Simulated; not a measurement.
Reaction (redistribution): `[SiH3]C=S` + `[F][GaH][CH2]S` → `F[SiH2]C=S` + `S[CH2][GaH2]`

Program: an electronic-structure code. Geometries: PBE0-D4/def2-TZVP. ΔE: electronic, gas phase. CBS: MP2 limit from def2 TZ/QZ plus the TZ coupled-cluster correction, frozen cores. Functionals use def2-TZVPP. B3LYP here is the variant with VWN-RPA as its local correlation; programs differ in this. For Ga outer-core shells are correlated without core-valence functions, which leaves a few kJ/mol of doubt a bond. Scalar relativity is left out up to krypton. One conformer a species, not always the lowest. Close contacts that the SMILES don't draw, and that count in the energies: S···Ga 2.77 Å in `[F][GaH][CH2]S`; Ga···S 2.62 Å in `S[CH2][GaH2]`.

```tsv
level	ΔE (kcal/mol)
r2SCAN	-9.4
B3LYP	-8.2
LC-ωPBE	-8.5
RPA@PBE/def2-TZVPP	-9.2
```

Task: What does CCSD(T)/CBS give? (An estimate is asked.)

Result: Computed: -10.2 kcal/mol. The listed levels differ from it by 0.8, 2.0, 1.7, 1.0 kcal/mol.

Largest T1 diagnostic among the species: 0.015.

From BLYP to BHLYP (50 % exact exchange), in def2-TZVPP and without D4, ΔE moves by −2.0 kcal/mol. Leaving LDA and LC-ωPBE aside and taking each functional with its dispersion term where it has one, the values, not all of them listed here, spread over 3.5 kcal/mol, from B97M-V to BLYP-D4. LDA lies −2.7 kcal/mol from PBE without D4. In def2-TZVPP, CCSD(T) changes the Hartree–Fock value by −0.9 kcal/mol (the triples alone add −0.0 kcal/mol) and MP2 changes it by −1.3 kcal/mol.

CCSD(T)/CBS has its own doubt, a few kJ/mol and more with outer-core shells, so smaller differences from it don't rank the levels.

Wall-clock times of runs on species here (7 to 8 atoms): BLYP-D4/def2-TZVPP single point (4 runs), 1.7 to 2.1 s each; PBE0-D4/def2-TZVPP single point (4 runs), 2.4 to 3.3 s each; PBE0-D4/def2-TZVP relaxation (4 runs), 24 to 67 s each; PBE0-D4/def2-TZVP vibrational analysis (4 runs), 59 to 93 s each. They ran on 2 to 4 threads of Arm Neoverse V1 or Arm Neoverse V2. The hosts were shared, and the program was a development build.
